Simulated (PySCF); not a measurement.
These 2 structures share the formula C5H11BN2. Theory: PySCF, PBE0-D3(BJ)/def2-SVP geometry optimisation, gas phase. Energies are electronic, without zero-point or thermal terms, for one conformer each. No frequencies were run at this level. Point groups hold within 0.08 Å.

Task: Rank from lowest to highest electronic energy at this level (kcal/mol).
A. BMe2(nacnacH), `CB1(C)NC=CC=N->1`
B. B(IMe)H3, `[H]B([H])([H])<-[c-]1n(C)cc[n+]1C`

Result: A (0.0), B (47.1).

| SMILES | E (Eh) | E rel (kcal/mol) | dipole (D) | point group | A, B, C (MHz) |
| --- | --- | --- | --- | --- | --- |
| CB1(C)NC=CC=N->1 | -330.94925 | 0.0 | 2.48 | – | 3132, 1717, 1528 |
| [H]B([H])([H])<-[c-]1n(C)cc[n+]1C | -330.87416 | 47.1 | 6.33 | Cs | 3215, 2065, 1291 |

Task: How do the relative energies change in single points at KT2/pcSseg-1 (no added dispersion term) on the same geometries?

Result: 
```tsv
SMILES	PBE0-D3(BJ)/def2-SVP (kcal/mol)	KT2/pcSseg-1 (kcal/mol)	shift
CB1(C)NC=CC=N->1	0.0	0.0	0.0
[H]B([H])([H])<-[c-]1n(C)cc[n+]1C	47.1	48.0	+0.9
```

Each column counts from its own lowest isomer. The order is unchanged; the largest shift is 0.9 kcal/mol.

Wall time of the runs with 19 atoms in the input: KT2/pcSseg-1 NMR shielding (2 runs), 36 s to 1.9 min each; PBE0-D3(BJ)/def2-SVP geometry optimisation (2 runs), 96 s to 4.6 min each. They ran on one thread of AMD EPYC or Arm Neoverse V2. This isn't a like-for-like benchmark. The hosts were shared, so the times are rough.
